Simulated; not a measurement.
Isolated molecules relaxed with PBE0-D4/def2-TZVP; ΔE leaves out vibrations. CCSD(T)/CBS is the MP2 limit (def2-TZVPP, def2-QZVPP) plus CCSD(T) − MP2 in def2-TZVPP, frozen cores. DFT in def2-TZVPP. B3LYP here is the variant with VWN-RPA as its local correlation; programs differ in this. For As outer-core shells are correlated without core-valence functions, which leaves a few kJ/mol of doubt a bond. Scalar relativity is left out up to krypton. Each species was taken in one conformer, which may not be the lowest.

Consider the substitution at a C–N bond: `OCN1CO[SiH2]1` + `N[AsH2]` → `OCN[AsH2]` + `C1N[SiH2]O1`.

| level | ΔE (kJ/mol) | difference from CCSD(T)/CBS |
| --- | --- | --- |
| PBE-D4 | 5.3 | 2.3 |
| PBE0-D4 | 6.0 | 3.0 |
| B3LYP-D4 | 7.1 | 4.1 |
| ωB97X-V | 5.7 | 2.7 |
| B2PLYP | 4.9 | 1.9 |
| r2SCAN | 3.8 | 0.8 |
| HF/def2-TZVPP | 7.3 | 4.3 |
| MP2/def2-TZVPP | 3.8 | 0.8 |
| CCSD/def2-TZVPP | 4.7 | 1.7 |
| CCSD(T)/def2-TZVPP | 4.1 | 1.1 |
| HF/def2-QZVPP | 7.3 | 4.3 |
| MP2/def2-QZVPP | 3.2 | 0.2 |
| SCS-MP2/def2-QZVPP | 3.8 | 0.8 |
| HF/CBS(def2) | 7.3 | 4.3 |
| MP2/CBS(def2) | 2.7 | -0.3 |
| CCSD/CBS(def2) | 3.5 | 0.5 |
| CCSD(T)/CBS | 3.0 | 0 |

Largest T1 diagnostic among the species: 0.011.

In def2-TZVPP, CCSD(T) changes the Hartree–Fock value by −3.2 kJ/mol (the triples alone add −0.5 kJ/mol) and MP2 changes it by −3.5 kJ/mol.

CCSD(T)/CBS has its own doubt, a few kJ/mol and more with outer-core shells, so smaller differences from it don't rank the levels.

Wall times of runs on species here (6 to 13 atoms): PBE-D4/def2-TZVPP single point (4 runs), 1.4 to 2.8 s each on 2 to 4 threads, plus one NVIDIA H100 GPU for one of the runs; PBE0-D4/def2-TZVP vibrational analysis (2 runs), 45 s to 2 min each on 2 threads. They ran on various AMD EPYC, Arm Neoverse and Intel Xeon processors. The hosts and some GPUs were shared, so the times are rough. The program was a development build.
